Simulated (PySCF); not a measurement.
Species: C6H10GaNO.
Geometry (PBE0-D3(BJ)/def2-SVP, Å), atoms numbered from 1 in this order:
```xyz
19
C6H10GaNO angstrom
C      3.5032    0.6361   -0.0203
O      2.1389    0.4218    0.0636
Ga     1.3584   -1.1848   -0.3402
N     -0.5650   -0.4817    0.0782
C     -1.3057    0.0618   -0.8913
C     -2.5433    0.6385   -0.6329
C     -3.0146    0.6468    0.6777
C     -2.2339    0.0797    1.6824
C     -1.0082   -0.4769    1.3381
H      3.9114    0.4950   -1.0451
H      4.0973   -0.0235    0.6496
H      3.7443    1.6766    0.2710
H      1.5396   -2.3000    0.7701
H      1.2477   -1.5009   -1.8885
H     -0.8796    0.0251   -1.8975
H     -3.1224    1.0735   -1.4490
H     -3.9832    1.0932    0.9149
H     -2.5647    0.0672    2.7220
H     -0.3500   -0.9367    2.0800
```

Computed with PySCF at PBE0/pcSseg-1, non-relativistic, on one gas-phase PBE0-D3(BJ)/def2-SVP geometry that isn't relaxed in the solvent. The solvent is an IEF-PCM continuum (Bondi radii, 1.10 Å for H, scaled by 1.2). Specific hydrogen bonds and non-electrostatic terms are outside this model. Spin–orbit coupling is left out although an atom past zinc is present.

Gas phase at PBE0/pcSseg-1: HOMO -6.18 eV, LUMO -2.04 eV, dipole 6.31 D.

**Question.** What does the continuum do to the energy, the frontier levels and the dipole at PBE0/pcSseg-1 in acetonitrile and dimethylsulfoxide?

**Answer.** 
| solvent | ε | E(solvent) − E(gas) (kJ/mol) | polarisation term (kJ/mol) | distortion of the solute (kJ/mol) | HOMO (eV) | LUMO (eV) | dipole (D) |
| --- | --- | --- | --- | --- | --- | --- | --- |
| acetonitrile | 35.69 | -43.58 | -49.78 | 6.20 | -6.82 | -1.60 | 7.53 |
| dimethylsulfoxide | 46.83 | -44.04 | -50.38 | 6.34 | -6.82 | -1.60 | 7.55 |

Polarisation term: ½ Σ q·V over the induced surface charges. Distortion: the rise of the solute's own energy as its density leaves the gas-phase optimum. From acetonitrile to dimethylsulfoxide the lowering changes by a factor 1.01, Onsager's factor (ε − 1)/(2ε + 1) by 1.01 and ε itself by 1.3.

**Question.** Which radius a makes the point-dipole formula ΔE = −[(ε − 1)/(2ε + 1)]·μ²/a³ give the value in dimethylsulfoxide, with the gas-phase dipole?

**Answer.** μ = 2.481 au and |ΔE| = 0.01677 Eh give a = 2.97 Å; the farthest nucleus lies 4.20 Å from the centroid of the nuclei, so such a sphere wouldn't even hold the nuclei. The formula assumes a rigid point dipole at the centre of a sphere.

**Question.** Give the dipole vector in the frame of the coordinates (D, pointing from negative to positive charge), gas and dimethylsulfoxide.

**Answer.** Gas (-6.07, 1.35, 1.05), solvent (-7.25, 1.66, 1.25). Its length changes by +20 % and its direction by less than 1°.

**Question.** Which IAO charges (PBE0/pcSseg-1) respond most in acetonitrile (means over atoms taken as equivalent)?

**Answer.** 
| atoms | environment | gas (e) | solvent (e) | change |
| --- | --- | --- | --- | --- |
| O2 | oxygen bonded to C and Ga | -0.647 | -0.668 | -0.021 |
| H17 | aromatic hydrogen | +0.169 | +0.186 | +0.017 |
| N4 | nitrogen bonded to 2 C and Ga | -0.179 | -0.195 | -0.016 |
| H16/H18 | aromatic hydrogen | +0.171 | +0.186 | +0.015 |
| H13/H14 | hydrogen on gallium | -0.184 | -0.198 | -0.014 |
| Ga3 | gallium bonded to N, O and 2 H | +0.562 | +0.575 | +0.013 |

**Question.** How do the nuclear quadrupole coupling constants eQVzz/h respond in acetonitrile?

**Answer.** 
```tsv
nucleus	Q (barn)	gas (MHz)	solvent (MHz)	η gas	η solvent
17O at O2	-0.0256	-10.77	-10.59	0.53	0.51
69Ga at Ga3	0.171	84.93	76.99	0.58	0.63
14N at N4	0.02044	-3.33	-2.97	0.17	0.12
```

Time and hardware: 3 timed runs behind this (PBE0/pcSseg-1 NMR shielding; inputs of 19 atoms) needed 44 to 66 s of wall time each, on one thread of Arm Neoverse V1. The hosts were shared, so the times are rough.
